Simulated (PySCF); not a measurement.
Static response to an electric field

Compound: GaMe2(S2COMe), C4H9GaOS2.
Geometry (PBE0-D3(BJ)/def2-SVP, Å), atoms numbered from 1 in this order:
```
atom  x, y, z in Å
Ga1    1.2023    0.3319    0.6363
C2     1.1581    0.3176    2.5998
H3     0.1248    0.4057    2.9648
H4     1.7443    1.1561    3.0072
H5     1.5885   -0.6177    2.9902
C6     2.7234    0.2646   -0.6060
H7     2.3709    0.2554   -1.6475
H8     3.3269   -0.6401   -0.4335
H9     3.3776    1.1396   -0.4683
S10   -0.4989    1.8055   -0.2380
C11   -1.2544    0.3298   -0.6191
O12   -2.4079    0.4066   -1.2395
C13   -3.1001   -0.7797   -1.5974
S14   -0.5367   -1.1610   -0.2124
H15   -4.0171   -0.4524   -2.1003
H16   -2.4873   -1.3929   -2.2752
H17   -3.3428   -1.3695   -0.7006
```

Level: CAM-B3LYP/def2-SVPD (PySCF), static field, nuclei fixed, core orbitals frozen in the response. The polarisability tensor in these axes (au):

```
x   137.58   5.78  17.08
y     5.78 120.30   2.84
z    17.08   2.84 113.96
```

Q: Give the principal values, the mean and the anisotropy Δα = √{½[(α1 − α2)² + (α2 − α3)² + (α1 − α3)²]}.

A: Principal values 105.00, 118.81 and 148.03 au; mean 123.95 au = 18.37 Å³ = 20.44 × 10⁻⁴⁰ C²·m²/J; Δα = 38.05 au (31 % of the mean).

Q: What is the dipole moment, and where does it point?

A: (-1.45, -1.52, -0.76) D, 2.23 D in size, pointing from the negative to the positive side. Measured along this direction, the outermost atoms are H4 at the negative end and H15 at the positive end.

Q: Find the Langevin capture rate constant for H3O+ (19.018 u) meeting this molecule (205.935 u), k = 2.342 × 10⁻⁹ cm³/s × √(α in Å³ / reduced mass in u).

A: The reduced mass is 17.41 u, so k = 2.41 × 10⁻⁹ cm³/s. The formula leaves out the permanent dipole, which adds to the capture rate.

Q: What would n − 1 = 2πNα be for an ideal gas of these molecules at 500 K and 1 atm, electronic part alone?

A: N = p/kT = 1.4678 × 10¹⁹ cm⁻³, so n − 1 = 2π × N × 18.37 × 10⁻²⁴ cm³ = 1694 × 10⁻⁶ at long wavelengths.

Q: What molar refraction does this α imply?

A: Lorentz–Lorenz: R = (4π/3)N_A α = 2.5225 cm³/(mol·Å³) × 18.37 Å³ = 46.3 cm³/mol, in the limit of long wavelengths.

The structure is a single PBE0-D3(BJ)/def2-SVP conformer in the gas phase; no vibrational or solvent corrections. The calculation is non-relativistic, for gallium too.

These values come from a run that also computed excited states. Hardware: one thread, Arm Neoverse N1 (aarch64), on a shared host. Cost: 3.9 min of wall time (grids of density and orbitals included), 1.6 GiB resident at most.
